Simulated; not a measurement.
Program: an electronic-structure code.

input.yaml

```yaml
accuracy: low
crystal:
  lattice:
    - [0.0, 5.43, 5.43]
    - [5.43, 0.0, 5.43]
    - [5.43, 5.43, 0.0]
  atoms:
    - { symbol: Si, position: [0.08393864, -0.02965043, -0.05378195] }
    - { symbol: Si, position: [0.1859596, 0.08245044, 0.08332282] }
    - { symbol: Si, position: [0.00781429, -0.01297963, 0.4574379] }
    - { symbol: Si, position: [0.1600958, 0.07850514, 0.58312071] }
    - { symbol: Si, position: [0.05167639, 0.45799211, -0.04736679] }
    - { symbol: Si, position: [0.22154165, 0.58418329, 0.04809351] }
    - { symbol: Si, position: [0.07014665, 0.47160305, 0.41177185] }
    - { symbol: Si, position: [0.11769779, 0.59645439, 0.59357248] }
    - { symbol: Si, position: [0.56009956, -0.0405733, -0.00611405] }
    - { symbol: Si, position: [0.68836898, 0.07812308, 0.1162597] }
    - { symbol: Si, position: [0.49633199, -0.05235627, 0.50594004] }
    - { symbol: Si, position: [0.63568356, 0.08102676, 0.6119692] }
    - { symbol: Si, position: [0.58887067, 0.45381137, -0.03291562] }
    - { symbol: Si, position: [0.69098189, 0.58160681, 0.11389517] }
    - { symbol: Si, position: [0.47646674, 0.45790381, 0.49819065] }
    - { symbol: Si, position: [0.6170645, 0.57495416, 0.62215117] }
    - { symbol: O, position: [0.8233356, 0.57149628, 0.41327196], spin: 1.0 }
magnetization:
  spin_polarized: true
basis:
  ecutwfc: 420.0
kpoints:
  mp_grid: { grid: [2, 2, 2] }
hamiltonian:
  xc: pbe
  dispersion: d3bj
  pseudopotentials: { kind: paw, paw: { folder: soft_1 } }
scf:
  occupations: { method: fermi_dirac, width: 0.05 }
  lower_state_search: "off"
  max_iter: 93
md:
  timestep: 1.5
  n_steps: 25
  ensemble: nve
  temperature: 840.0
  initial_velocities: maxwell_boltzmann
  seed: 420121
  friction: 0.005
  temperature_schedule: [{ n_steps: 10, end_temperature: 100.0 }]
```

Command:

```bash
$ dft run input.yaml --threads 1 --pin off --max-ram 3072MiB --backend cpu --events-out ev --progress --plain --runs-dir out
```

Q: What does the program answer?

A: The input was rejected before any iteration.

```
Error: invalid value for `md.friction`: only applies to ensemble: nvt_langevin or npt_langevin — drop it or switch ensemble
```

Run time: the PBE-D3(BJ) dynamics run behind this (17 atoms in its input) lasted 0.02 s of wall time on one thread of Arm Neoverse V1. The host was shared with other jobs. The program was a development build.
